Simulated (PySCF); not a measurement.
**Structure from 2D NMR**

Compound of formula C₆H₁₀OSi. Correlations simulated from computed shifts and the bond graph:

HSQC (one-bond C–H):
```csv
δH,δC
7.73,151.2
6.97,131.9
2.57,22.9
1.20,22.0
```

COSY cross peaks (H two or three bonds apart, from the bond graph; peaks can be absent where the dihedral angle is near 90°):
```csv
δH,δH
2.57,1.20
```

HMBC (two and three bonds, from the bond graph):
```csv
δH,δC
7.73,"153.2, 135.8, 131.9, 22.9"
6.97,"153.2, 151.2, 135.8, 22.9"
4.43,"153.2, 131.9"
2.57,"151.2, 135.8, 131.9, 22.0"
1.20,"135.8, 22.9"
```

Carbons without hydrogens: δ 153.2, 135.8.

PySCF calculation with geometry: GFN2-xTB and GIAO PBE0/pcSseg-1 shieldings; non-relativistic, rapidly exchanging positions averaged, one conformer, in vacuum.

Chemical shifts δ = σref − σ; TMS for 1H (31.72 ppm) and 13C (186.93 ppm), all at this level.

Exchangeable hydrogens are left out of these lists.

Problem. Assemble the structure.

Solution. `c1c(CC)coc1[SiH3]`.

Structure with atom numbers: `[CH3:1][CH2:2][c:3]1[cH:4][o:5][c:6]([SiH3:7])[cH:8]1`. Hydrogens are named by the atom that carries them.

1. δC 153.2 is C6, a substituted aromatic carbon next to the ring oxygen.
2. δC 151.2 is C4, an aromatic CH next to the ring oxygen (δH 7.73).
3. δC 135.8 is C3, a substituted aromatic carbon.
4. δC 131.9 is C8, an aromatic CH (δH 6.97).
5. δC 22.9 is C2, an sp3 CH2 on an aromatic ring (δH 2.57).
6. δC 22.0 is C1, a methyl carbon (δH 1.20).
7. HMBC from δH 7.73 reaches the proton-free carbons C6, C3.
8. HMBC from δH 6.97 reaches the proton-free carbons C6, C3.
9. HMBC from δH 4.43 reaches the proton-free carbon C6.
10. HMBC from δH 2.57 reaches the proton-free carbon C3.
11. COSY links 2.57–1.20.

This is the structure that produced the data.

Shifts are as computed. Against solution values, carbons near 30 ppm lie about +3 ppm off and those near 130 ppm about +5 ppm. Of 1211 compounds with measured shifts, 218 miss one by over three times the rms of a fit or turn the order of signals round; such compounds aren't used in these exercises.

The PBE0/pcSseg-1 NMR shielding run behind this (18 atoms in its input) took 30 s of wall time on one thread of Arm Neoverse V2, with a peak memory of 0.85 GiB. The host was shared with other jobs.
